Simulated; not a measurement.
Program: an electronic-structure code. Geometries: PBE0-D4/def2-TZVP. ΔE: electronic, gas phase. CCSD(T)/CBS is the MP2 limit (def2-TZVPP, def2-QZVPP) plus CCSD(T) − MP2 in def2-TZVPP, frozen cores. This one scheme is used for every species. Functionals use def2-TZVPP. B3LYP here is the variant with VWN-RPA as its local correlation; programs differ in this. Each species was taken in one conformer, which may not be the lowest.

`FBO[SiH2][SiH3]` + `C#CS` → `C#CS[SiH3]` + `FBO[SiH3]`  (cleavage of the Si–Si bond)

(1) Is it downhill or uphill in electronic energy at CCSD(T)/CBS, and by how much? (An estimate is asked.)

(2) What do these levels give: PBE-D4, PBE0, B3LYP, HF/def2-QZVPP, SCS-MP2/def2-QZVPP, MP2/CBS(def2)? (Best estimate.)

Largest T1 diagnostic among the species: 0.013.

Results:

(1) Computed: Downhill: ΔE = -0.66 eV.

(2) The program gave: PBE-D4 -0.52, PBE0 -0.57, B3LYP -0.63, HF/def2-QZVPP -0.76, SCS-MP2/def2-QZVPP -0.77, MP2/CBS(def2) -0.79 eV.

From PBE to PBE0 (25 % exact exchange), in def2-TZVPP and without D4, ΔE moves by −0.05 eV.

Wall-clock times of runs on species here: PBE0-D4/def2-TZVP vibrational analysis (3 runs), 43 s to 2.4 min each. They ran on 2 threads of AMD EPYC 7R13 or Arm Neoverse V1 (where recorded). Some shared hosts; development build.
